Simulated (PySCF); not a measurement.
How the method changes the constants of RaO

State: ¹Σ⁺ (singlet), closed shell. Set-up: basis Ra cc-pVTZ-X2C, O cc-pVTZ-DK; spin-free X2C with a Gaussian nucleus; PySCF 2.14. De refers to Ra + O in their high-spin ground configurations, without counterpoise correction. A positive dipole means Ra(−)O(+).

```json
{"Level": "RHF", "Re (Å)": "2.047", "ωe (cm⁻¹)": "675", "De (eV)": "0.82", "μ (D)": "-10.01"}
{"Level": "RHF-MP2", "Re (Å)": "2.074", "ωe (cm⁻¹)": "614", "De (eV)": "4.66", "μ (D)": "n/a"}
{"Level": "RHF-SCS-MP2", "Re (Å)": "2.076", "ωe (cm⁻¹)": "615", "De (eV)": "4.35", "μ (D)": "n/a"}
{"Level": "RHF-CCSD", "Re (Å)": "2.053", "ωe (cm⁻¹)": "647", "De (eV)": "3.67", "μ (D)": "n/a"}
{"Level": "RHF-CCSD(T)", "Re (Å)": "2.073", "ωe (cm⁻¹)": "605", "De (eV)": "4.01", "μ (D)": "n/a"}
{"Level": "PBE", "Re (Å)": "2.074", "ωe (cm⁻¹)": "600", "De (eV)": "5.06", "μ (D)": "-7.23"}
{"Level": "revPBE", "Re (Å)": "2.082", "ωe (cm⁻¹)": "593", "De (eV)": "4.83", "μ (D)": "-7.23"}
{"Level": "BP86", "Re (Å)": "2.079", "ωe (cm⁻¹)": "601", "De (eV)": "5.00", "μ (D)": "-7.24"}
{"Level": "TPSS", "Re (Å)": "2.071", "ωe (cm⁻¹)": "608", "De (eV)": "4.94", "μ (D)": "-7.41"}
{"Level": "r²SCAN", "Re (Å)": "2.052", "ωe (cm⁻¹)": "631", "De (eV)": "4.96", "μ (D)": "-7.58"}
{"Level": "PBE0", "Re (Å)": "2.048", "ωe (cm⁻¹)": "648", "De (eV)": "4.35", "μ (D)": "-8.11"}
{"Level": "M06-2X", "Re (Å)": "2.060", "ωe (cm⁻¹)": "657", "De (eV)": "3.72", "μ (D)": "-9.12"}
{"Level": "ωB97M-V", "Re (Å)": "2.039", "ωe (cm⁻¹)": "656", "De (eV)": "4.27", "μ (D)": "-8.92"}
```

The bond length runs from 2.039 Å (ωB97M-V) to 2.082 Å (revPBE). De spans 0.82 eV (RHF, mean field) to 5.06 eV (PBE, GGA). Correlation at CCSD(T) changes the Hartree–Fock bond energy by +3.19 eV; the triples alone change it by +0.34 eV.

Correlated steps freeze 35 core orbitals. These are scalar-relativistic numbers at best; spin–orbit coupling would shift them, the dissociation energy most. Where the molecule has an RHF reference, its open-shell atoms are computed with UHF. The CCSD T1 diagnostic is raised, a sign that a single reference may not be enough here.

The whole job (state search and all levels along the bond) took about 16 min on 2 threads of Intel Xeon 6975P-C (shared host), peak memory 5 GiB.
